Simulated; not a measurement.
`O[SiH2]C(O)Cl` and `OC(Cl)CF` differ in one atom or group.

PBE0-D4/def2-TZVP geometries, multiplicity 1. Each molecule was computed in one conformer, which needn't be the lowest.

```csv
property,`O[SiH2]C(O)Cl`
HOMO energy (ωB97M-V/def2-TZVPP) / eV,-10.43
HOMO–LUMO gap (ωB97M-V/def2-TZVPP) / eV,12.15
HOMO–LUMO gap (B3LYP/def2-TZVPP) / eV,7.66
LUMO energy (PBE/def2-TZVPP) / eV,-0.97
"ideal-gas entropy at 298 K and 1 bar (rigid rotor, harmonic PBE0-D4/def2-TZVP) / J/(mol·K)",348
HOMO energy (PBE/def2-TZVPP) / eV,-6.77
```

Problem. Give the same properties after the change, and the shifts. (An estimate is asked.)

Solution. The calculation gave: 
| property | `OC(Cl)CF` | shift |
| --- | --- | --- |
| HOMO energy (ωB97M-V/def2-TZVPP) / eV | -10.95 | -0.52 |
| HOMO–LUMO gap (ωB97M-V/def2-TZVPP) / eV | 13.58 | 1.43 |
| HOMO–LUMO gap (B3LYP/def2-TZVPP) / eV | 8.68 | 1.02 |
| LUMO energy (PBE/def2-TZVPP) / eV | -0.50 | 0.47 |
| ideal-gas entropy at 298 K and 1 bar (rigid rotor, harmonic PBE0-D4/def2-TZVP) / J/(mol·K) | 315 | -33 |
| HOMO energy (PBE/def2-TZVPP) / eV | -7.11 | -0.34 |

With PBE0 the HOMO falls by 0.45 eV and the LUMO rises by 0.64 eV, so the gap widens by about 1.09 eV. PBE moves the HOMO by -0.34 eV and ωB97M-V by -0.52 eV. The zero-point energy changes by 0.2 kJ/mol with -3 modes.

Positive LUMOs are unbound, so they and the gaps depend on the basis.

B3LYP here is the variant with VWN-RPA as its local correlation; programs differ in this.

Wall-clock times of runs on species here (9 to 10 atoms): PBE0-D4/def2-TZVPP single point (2 runs), 1.6 to 3.3 s each; B97M-V/def2-TZVPP single point (2 runs), 4.2 to 9.5 s each; wB97M-V/def2-TZVPP single point (2 runs), 4.8 to 12 s each; PBE0-D4/def2-TZVP relaxation (2 runs), 16 to 31 s each; PBE0-D4/def2-TZVP vibrational analysis (2 runs), 72 s to 2.5 min each. They ran on 4 threads of Arm Neoverse V1 or Intel Xeon Platinum 8581C. The hosts were shared, and the program was a development build.
